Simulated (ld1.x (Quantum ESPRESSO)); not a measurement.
## Pseudopotential generation for rhenium (Re): RRKJ, PBE, fully relativistic.

ld1.x (Quantum ESPRESSO) 7.5 was run on this input:

```
&input
   title='Re', zed=75., rel=2, dft='PBE', iswitch=3,
   config='[Xe] 4f14 5d5 6s1 6p0', rel_dist='average',
   nld=7, rlderiv=2.25, eminld=-9.0, emaxld=5.0, deld=0.04
 /
 &inputp
   pseudotype=2, tm=.false., rho0=0.01, lloc=-1, rcloc=0.50,
   nlcc=.true., rcore=0.30,
   file_pseudopw='Re.UPF', file_wfcaegen='ae.wfc', file_wfcncgen='nc.wfc', file_beta='beta', file_chi='chi'
 /
4
5S  1  0   2.00   0.00  1.30  1.30  0.0
5P  2  1   6.00   0.00  2.05  2.05  0.0
5D  3  2   5.00   0.00  1.75  1.75  0.0
4F  4  3  14.00   0.00  0.45  0.45  0.0
 &test
   configts(1)='4f14 5s2 5p6 5d5 6s1 6p0'
 /
```

Command:

```bash
ld1.x < Re.in > Re.out
```

Resulting log (shortened: banner, matrices, multipoles, cross overlaps and the repeated all-electron block are left out):

```
[... start of the log left out ...]
     Wfc 5P LC norm =  0.99967835 SC norm =  0.00032092 missing  0.00000073

     Wfc 5D LC norm =  0.99984654 SC norm =  0.00015340 missing  0.00000006

     Wfc 5D LC norm =  0.99985743 SC norm =  0.00013601 missing  0.00000656

     Wfc 4F LC norm =  0.99894832 SC norm =  0.00105168 missing  0.00000000

     Wfc 4F LC norm =  0.99897127 SC norm =  0.00102869 missing  0.00000003

      Wfc   5S  rcut= 1.294  Estimated cut-off energy=       30.66 Ry
      Using 4 Bessel functions for this wfc, rho(0) = 0.010
      This function has    0 nodes for 0 < r <    1.294

      Wfc   5P  rcut= 2.029  Estimated cut-off energy=       45.43 Ry
      This function has    0 nodes for 0 < r <    2.029

      Wfc   5P  rcut= 2.029  Estimated cut-off energy=       45.01 Ry
      This function has    0 nodes for 0 < r <    2.029

      Wfc   5D  rcut= 1.746  Estimated cut-off energy=       76.20 Ry
      This function has    0 nodes for 0 < r <    1.746

      Wfc   5D  rcut= 1.746  Estimated cut-off energy=       76.06 Ry
      This function has    0 nodes for 0 < r <    1.746

      Wfc   4F  rcut= 0.453  Estimated cut-off energy=     1424.26 Ry
      This function has    0 nodes for 0 < r <    0.453
      l=   3 integral=    0.000130787 r(ikk)     0.532598132

 %%%%%%%%%%%%%%%%%%%%%%%%%%%%%%%%%%%%%%%%%%%%%%%%%%%%%%%%%%%%%%%%%%%%%%%%%%%%%%
     Error in routine compute_chi (1):
     chi too large beyond r_c
 %%%%%%%%%%%%%%%%%%%%%%%%%%%%%%%%%%%%%%%%%%%%%%%%%%%%%%%%%%%%%%%%%%%%%%%%%%%%%%

     stopping ...
```

The run stopped because the function χ = (ε − T − V_loc)φ does not vanish beyond the cutoff radius.

The run took about 0.18 s on one core of a shared server CPU.
